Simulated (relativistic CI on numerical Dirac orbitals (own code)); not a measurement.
Computed by Dirac-Coulomb-Breit CI, orbitals from a KLI potential per configuration, a model potential for QED, unscaled Slater integrals (own radial code, finite nucleus).

The strongest absorption lines from the ground level of an ion, among the configurations computed and to levels below about 3490 eV (vacuum wavelength in Å, gf): 5.0987 (0.056), 5.2341 (0.067), 7.1632 (0.13), 7.6665 (0.22), 33.417 (1.2), 94.031 (0.2).

(1) Which ion is it?
A. Ir XLIX
B. Fr LIX
C. Fr LVII
D. Fr LXI

## Answers

(1) B. Fr LIX has 29 electrons and the ground level 3d10.4s 2S_1/2; the strongest line goes to 3d10.4p 2P°_3/2. The pattern of lines fixes the number of electrons, and along that sequence the line energies rise steadily with the charge (about as its square where n changes within one kind of shell, about linearly where n is kept but much faster in heavy ions where fine structure, which grows about as Z⁴, sets the gap, and irregularly where shells cross), which fixes Z. Configurations outside the model, such as inner-shell arrays, can give stronger lines. At this charge energies of transitions that change n are usually good to better than 1 %, and those within a shell (Δn = 0) to a few per cent.

LS names give the leading component of a level, which can be under half, so a name can repeat, a term be missing and a line seem to break the LS rules.

The run behind this took 0.85 s of wall time on one thread (processor not recorded).
